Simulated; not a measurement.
**Two structures, one formula**

Two relaxed structures of C₂H₆B₂, closed shell (PBE0-D4/def2-TZVP; forces vanish, vibrations not checked).

A:

| atom | x (Å) | y (Å) | z (Å) |
| --- | --- | --- | --- |
| B1 | -0.6263 | 1.7332 | 0.8529 |
| B2 | -0.2872 | 0.2066 | 0.5300 |
| C3 | 0.0045 | -1.1410 | 0.2879 |
| C4 | 0.3617 | -1.8181 | -0.9939 |
| H5 | -0.6241 | 2.5675 | -0.0055 |
| H6 | 1.3433 | -2.2976 | -0.9186 |
| H7 | -0.8922 | 2.0824 | 1.9669 |
| H8 | -0.0364 | -1.7880 | 1.1677 |
| H9 | -0.3572 | -2.6104 | -1.2274 |
| H10 | 0.3872 | -1.1260 | -1.8359 |

B:

```xyz
10
angstrom
B -0.0280 1.7822 0.0115
B -0.1245 0.3819 0.8639
C -0.0336 -1.0813 0.3791
C 0.1448 -1.3995 -0.9081
H -1.0022 2.3384 -0.4181
H 1.0086 2.3708 -0.1361
H -0.2926 0.5726 2.0478
H -0.1154 -1.9044 1.0872
H 0.2080 -2.4280 -1.2543
H 0.2349 -0.6328 -1.6729
```

Program: an electronic-structure code. Basis: def2-TZVPP. Cores are frozen in the correlated methods. B3LYP uses VWN-RPA correlation.

Which structure is lower at CCSD(T), and by how much? (Judge from chemistry; the value comes from the calculation.)

Computed: B, by 18.7 kJ/mol (electronic energy, against the other). By their contacts, A is C₂H₆B₂ ([BH2][B][CH][CH3]) and B is C₂H₆B₂ ([BH2][BH][CH][CH2]).

Do the other methods give the same order? (Judge from chemistry; the calculation decides.)

Computed: Not all: PBE-D4 gives the other order.

| method | E(B) − E(A) (kJ/mol) |
| --- | --- |
| PBE-D4 | 1.5 |
| r2SCAN-D4 | -2.9 |
| PBE0-D4 | -8.0 |
| B3LYP-D4 | -11.9 |
| wB97M-V | -17.8 |
| HF | -41.7 |
| MP2 | -18.4 |
| CCSD | -22.4 |
| CCSD(T) | -18.7 |

No T1 diagnostic of these runs exceeds 0.016. The restricted Hartree–Fock reference is unstable towards an unrestricted one at one or more of these structures.

Labels in which every atom is bracketed show which atoms are joined, not bond orders.

For scale, one of the runs: CCSD(T)/def2-TZVPP, 208 basis functions, launched by `dft run in.yaml --threads 2 --pin off --events-out ev --progress --plain --max-ram 4352MiB`. The run took 33 s on 2 CPU threads of an Intel Xeon 6975P-C (shared host), with 3.1 GiB of host memory at its peak.
